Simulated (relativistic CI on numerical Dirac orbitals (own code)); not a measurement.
## Ds LXI: sensitivity of the levels to the model

Base calculation: Dirac-Coulomb-Breit CI, separate exchange-only KLI orbitals for each configuration, QED by a radiative potential, unscaled Slater integrals.

CI space (outside the closed core [Ar] 3d10): 4s2 4p6 4d10 4f4, 4s2 4p6 4d9 4f5, 4s2 4p6 4d10 4f3 5s, 4s2 4p5 4d10 4f5, 4s2 4p6 4d10 4f3 5p, 4s2 4p6 4d10 4f2 5s2, 4s 4p6 4d10 4f5, 4s2 4p6 4d9 4f4 5s, 4s2 4p6 4d10 4f2 5s 5p, 4s2 4p6 4d10 4f3 5d, 4s2 4p6 4d9 4f3 5s2, 4s2 4p6 4d10 4f2 5s 5d, 4s2 4p6 4d10 4f2 5p2, 4s2 4p6 4d10 4f3 5f, 4s2 4p6 4d10 4f3 5g, 4s2 4p6 4d10 4f2 5p 5d, 4p6 4d10 4f6, 4s2 4p6 4d10 4f3 6s, 4s2 4p5 4d10 4f3 5s2, 4s2 4p6 4d10 4f3 6d. Levels of other configurations are missing.

Variants: (1) P86 correlation estimate; (2) Breit term removed. Shifts of the energy above 4s2 4p6 4d10 4f4 3H_4, in cm⁻¹, for the lowest level and the first level of each name with at least 55 % of one term (blank where a level changes its place among those of its configuration and J or its character, or is not in the variant):

| Level | Base | Δ(1) | Δ(2) |
| --- | --- | --- | --- |
| 4s2 4p6 4d10 4f4 3H_4 | 0 | 0 | 0 |
| 4s2 4p6 4d10 4f4 3P_0 | 196450 | +2 | -6866 |
| 4s2 4p6 4d10 4f4 5I_5 | 279500 | 0 | +10247 |
| 4s2 4p6 4d10 4f4 5F_1 | 329642 | 0 | +5245 |
| 4s2 4p6 4d10 4f4 5D_1 | 464395 | +1 | +2366 |
| 4s2 4p6 4d10 4f4 5I_6 | 590851 | 0 | +20768 |
| 4s2 4p6 4d10 4f4 5F_2 | 654429 | 0 | +14806 |
| 4s2 4p6 4d10 4f4 3P_1 | 670574 | 0 | +15180 |
| 4s2 4p6 4d10 4f4 3M_9 | 671905 | 0 | +32622 |
| 4s2 4p6 4d10 4f4 3L_8 | 678412 | 0 | +30318 |
| 4s2 4p6 4d10 4f4 1N_10 | 727993 | 0 | +37699 |
| 4s2 4p6 4d10 4f4 5D_0 | 796542 | +2 | +10789 |

At this charge energies of transitions that change n are usually good to better than 1 %, and those within a shell (Δn = 0) to a few per cent.

Ionisation energy from the two ground configurations alone: base 3809.17 eV; P86 correlation estimate 3811.49 eV; Breit term removed 3811.57 eV.

LS names give the leading component of a level, which can be under half, so a name can repeat, a term be missing and a line seem to break the LS rules.

Time and hardware: 3 timed runs behind this took 11 to 14 s of wall time each, on one thread (processor not recorded).
